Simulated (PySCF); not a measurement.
C3H2F4, charge -1, doublet, at the geometry of the source list (a state made from the parent by changing its charge; the spin is typed, not shown lowest) (a gas-phase anion, which may not be bound at this level). Base run: CASSCF(7,5)/STO-3G (PySCF).

The PySCF input:
```python
from pyscf import gto, scf, mcscf
import numpy

mol = gto.M(
    atom='''
C     1.35920000   -0.36380000   -0.28160000
C     0.37270000    0.31320000    0.27120000
F     0.58510000    1.32490000    1.12640000
C    -1.10350000    0.06690000    0.03700000
F    -1.74640000   -0.26430000    1.16270000
F    -1.72250000    1.14140000   -0.46540000
F    -1.29090000   -0.93460000   -0.83060000
H     1.16540000   -1.16920000   -0.96420000
H     2.38100000   -0.11450000   -0.05550000
''',
    basis='sto-3g',
    charge=-1,
    spin=1,
    verbose=4,
)

mf = scf.ROHF(mol)
mf.kernel()
mc = mcscf.CASSCF(mf, 5, 7)
mc.fix_spin_(ss=0.75)
mc.kernel()
occ = numpy.linalg.eigvalsh(mc.fcisolver.make_rdm1(mc.ci, mc.ncas, mc.nelecas))[::-1]
ss = mc.fcisolver.spin_square(mc.ci, mc.ncas, mc.nelecas)[0]
print('natural occupations', occ.round(4), ' <S^2>', round(ss, 4))
```

Variants of this job, named by their change:

| change | ΔE vs base (kcal/mol) | natural occupations | <S^2> of the state | outcome |
|---|---|---|---|---|
| base | 0.000 | 2.00 2.00 1.98 1.00 0.02 | 0.75 | converged |
| active space = 7 electrons, 6 orbitals | - | - | - | not converged |
| orbitals = fixed (CASCI); correction = SC-NEVPT2 | -99.0 | 2.00 2.00 2.00 1.00 0.00 | 0.75 | converged |
| fix_spin_ = off | 0.000 | 2.00 2.00 1.98 1.00 0.02 | 0.75 | converged |
| active space = 5 electrons, 5 orbitals | ? | ? | 0.75 | converged |
| correction = SC-NEVPT2 | -99.3 | 2.00 2.00 1.98 1.00 0.02 | 0.75 | converged |
| orbitals = fixed (CASCI) | ? | 2.00 2.00 2.00 1.00 0.00 | 0.75 | converged |
| active space = 5 electrons, 7 orbitals | ? | ? | 0.75 | converged, to a higher local minimum |
| conv_tol = 1e-5 | 0.008 | 2.00 2.00 1.98 1.00 0.02 | 0.75 | converged |
| active space = 9 electrons, 8 orbitals | -27.99 | 2.00 1.98 1.98 1.98 1.00 0.03 0.02 0.02 | 0.75 | converged |
| state_average = 2 states | 2.77 | - | - | converged |

Complete the blanks.


- active space = 5 electrons, 5 orbitals, ΔE vs base (kcal/mol): -11.21
- active space = 5 electrons, 5 orbitals, natural occupations: 1.98 1.98 1.00 0.02 0.02
- orbitals = fixed (CASCI), ΔE vs base (kcal/mol): 12.32
- active space = 5 electrons, 7 orbitals, ΔE vs base (kcal/mol): -5.27
- active space = 5 electrons, 7 orbitals, natural occupations: 1.99 1.98 1.00 0.02 0.01 0.00 0.00

Active orbitals are taken around the Fermi level unless the row says otherwise; CASSCF can end in different local minima, and two programs can end on different orbitals. The run with 5 electrons in 7 orbitals ended in such a local minimum: at its best orbitals it could not lie above the run with 5 electrons in 5 orbitals, whose space it can contain. State-averaged rows give the lowest state.

Open shells are given as the SCF converged; they aren't shown to be the lowest states, and a large step between rows can be another state.

A gas-phase anion may not be bound at this level; its values then depend on the basis.
